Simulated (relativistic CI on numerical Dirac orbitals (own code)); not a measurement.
# Slater and spin-orbit integrals, Md⁶⁶⁺

Computed by Dirac-Coulomb-Breit CI, KLI orbitals optimised for each configuration, model QED, unscaled Slater integrals (own radial code, finite nucleus).

Slater integrals F^k, G^k are unscaled and averaged over j, outside the closed core [Ar] 3d10; ζ comes from projecting the Hamiltonian with its Breit term on Σ l·s of the shell.

- 4s2 4p5: ζ(4p) = 2.7555e+06 cm⁻¹; <r>(4p) = 0.2638, <r^2>(4p) = 0.07929 (bohr units).
- 4s2 4p4 4d: F^2(4p,4p) = 377640, ζ(4p) = 2.7579e+06, F^2(4p,4d) = 374020, G^1(4p,4d) = 456550, G^3(4p,4d) = 293440, ζ(4d) = 320600 cm⁻¹; <r>(4p) = 0.2638, <r^2>(4p) = 0.0793, <r>(4d) = 0.2633, <r^2>(4d) = 0.07946 (bohr units).
- 4s2 4p4 4f: F^2(4p,4p) = 377490, ζ(4p) = 2.7527e+06, F^2(4p,4f) = 384640, G^2(4p,4f) = 283410, G^4(4p,4f) = 213320, ζ(4f) = 70366 cm⁻¹; <r>(4p) = 0.2639, <r^2>(4p) = 0.07937, <r>(4f) = 0.2393, <r^2>(4f) = 0.06432 (bohr units).

Averages of the first 10 configurations, taken without configuration mixing, which lowers the lowest level and can move excited configurations by several eV; other configurations of the list can lie among them:

```json
{"Configuration": "4s2 4p5", "Parity": "odd", "States": "6", "Average energy above the lowest level (eV)": "172.2"}
{"Configuration": "4s2 4p4 4d", "Parity": "even", "States": "150", "Average energy above the lowest level (eV)": "664.6"}
{"Configuration": "4s 4p6", "Parity": "even", "States": "2", "Average energy above the lowest level (eV)": "716.3"}
{"Configuration": "4s2 4p4 4f", "Parity": "odd", "States": "210", "Average energy above the lowest level (eV)": "1018.4"}
{"Configuration": "4s 4p5 4d", "Parity": "odd", "States": "120", "Average energy above the lowest level (eV)": "1201.4"}
{"Configuration": "4s 4p5 4f", "Parity": "even", "States": "168", "Average energy above the lowest level (eV)": "1555.3"}
{"Configuration": "4s2 4p3 4d 4f", "Parity": "even", "States": "2800", "Average energy above the lowest level (eV)": "1512.1"}
{"Configuration": "4s 4p4 4d2", "Parity": "even", "States": "1350", "Average energy above the lowest level (eV)": "1691.5"}
{"Configuration": "4p6 4d", "Parity": "even", "States": "10", "Average energy above the lowest level (eV)": "1755.2"}
{"Configuration": "4p6 4f", "Parity": "odd", "States": "14", "Average energy above the lowest level (eV)": "2109.3"}
```

Time and hardware: the calculation behind this needed 2.5 s (wall time) on one thread of Arm Neoverse N1. The host was shared, so the time is rough.
